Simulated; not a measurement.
The numbers below are computed, except where a source is named.
Numerical settings for neutral californium, [Rn] 5f10 7s2. Level of theory: scalar-relativistic Kohn-Sham, PBEsol, spin-polarised, spherical densities, finite nucleus; open shells are filled with parallel spins first (spin-orbit coupling, left out, can overturn this in heavy ions); Fermi nuclear charge, rms radius 5.84 fm (estimated from 0.836 A^(1/3) + 0.57 fm) (a radial shooting solver on a logarithmic mesh with Libxc functionals). The defaults (mesh step 0.008 in ln r, mesh end at 40 bohr or more with all orbitals vanishing there, Anderson mixing 0.5 over 9 steps, residual threshold near 1e-9 with the energy settled to 1e-9 hartree or 1e-11 of itself, here a cap of 94 iterations) give E = -32905.341 hartree and 5f at -2.893 eV in 16 iterations. Run on one thread of a shared host, so times are rough (Arm Neoverse N1): 0.48 s of CPU time, 0.48 s wall, 16 iterations on 2440 mesh points. Changes against that run (0 stands for a change within the tolerance of the run):

[
 {"setting": "mesh step in ln r 0.08", "iterations": "2", "converged": "no", "E (mhartree)": "diverged", "e(5f) (meV)": "-", "CPU (s)": "0.04"},
 {"setting": "mesh step in ln r 0.003", "iterations": "16", "converged": "yes", "E (mhartree)": "0", "e(5f) (meV)": "0", "CPU (s)": "1.2"},
 {"setting": "mesh step in ln r 0.02", "iterations": "16", "converged": "yes", "E (mhartree)": "+0.00311", "e(5f) (meV)": "0", "CPU (s)": "0.22"},
 {"setting": "mesh end (bohr) 5", "iterations": "15", "converged": "level above zero", "E (mhartree)": "+260", "e(5f) (meV)": "+3.61e+03", "CPU (s)": "0.38"},
 {"setting": "mesh end (bohr) 12", "iterations": "16", "converged": "yes", "E (mhartree)": "+0.234", "e(5f) (meV)": "+21.7", "CPU (s)": "0.44"},
 {"setting": "residual threshold 0.01", "iterations": "11", "converged": "yes", "E (mhartree)": "0", "e(5f) (meV)": "+0.247", "CPU (s)": "0.38"},
 {"setting": "residual threshold 1e-16", "iterations": "94", "converged": "no", "E (mhartree)": "0", "e(5f) (meV)": "0", "CPU (s)": "1.2"},
 {"setting": "mixing 0.2", "iterations": "25", "converged": "yes", "E (mhartree)": "0", "e(5f) (meV)": "0", "CPU (s)": "0.77"},
 {"setting": "linear mixing, mixing 0.5", "iterations": "42", "converged": "yes", "E (mhartree)": "0", "e(5f) (meV)": "0", "CPU (s)": "1.1"},
 {"setting": "linear mixing, mixing 0.05", "iterations": "94", "converged": "no", "E (mhartree)": "-19.5", "e(5f) (meV)": "-25", "CPU (s)": "2.6"},
 {"setting": "mixing history 3", "iterations": "19", "converged": "yes", "E (mhartree)": "0", "e(5f) (meV)": "0", "CPU (s)": "0.53"},
 {"setting": "iteration cap 8", "iterations": "8", "converged": "no", "E (mhartree)": "+0.0102", "e(5f) (meV)": "+7.48", "CPU (s)": "0.28"}
]

Settled on a wrong energy, with an occupied level pushed above zero by the early mesh end: mesh end (bohr) 5 (+0.26 hartree). Apart from these: no run marked as converged misses the energy by more than 1 mhartree. A mesh that ends early acts as a hard wall.
